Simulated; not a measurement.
Values are calculated unless marked as measured or tabulated.
The nuclear charge of the radium ion Ra2+ is varied continuously with 86 electrons held in [Rn]. Level of theory: scalar-relativistic Kohn-Sham, r2SCAN, spin-polarised, spherical densities, finite nucleus; meta-GGA in the generalised Kohn-Sham scheme; Fermi nuclear charge, rms radius 5.7211 fm (a radial shooting solver on a logarithmic mesh with Libxc functionals). By the Hellmann-Feynman theorem dE/dZ = E(electron-nucleus)/Z, the electronic potential at the nucleus (averaged over a nucleus of fixed radius). The scalar-relativistic energy here is not variational (the density holds large components alone), so the two differ by a part that grows with Z.

| Z | E (hartree) | E(electron-nucleus)/Z (hartree) | HOMO | e(HOMO) (eV) | <r> HOMO (bohr) |
|---|---|---|---|---|---|
| 87.5 | -24606.5678 | -706.245 | 6p | -23.286 | 2.137 |
| 87.75 | -24785.5566 | -709.504 | 6p | -26.154 | 2.095 |
| 88 | -24965.3845 | -712.771 | 6p | -29.107 | 2.056 |
| 88.25 | -25146.0537 | -716.046 | 6p | -32.142 | 2.019 |
| 88.5 | -25327.5667 | -719.330 | 6p | -35.258 | 1.984 |
| 88.75 | -25509.9257 | -722.622 | 6p | -38.452 | 1.951 |
| 89 | -25693.1333 | -725.923 | 6p | -41.723 | 1.919 |

The central difference of E at Z = 88 is -720.994 hartree, to compare with the third column; the second derivative is -13.5 hartree.

Timing: 7 timed runs behind this took 0.33 to 0.36 s of wall time each (median 0.35 s), on one thread (processor not recorded).
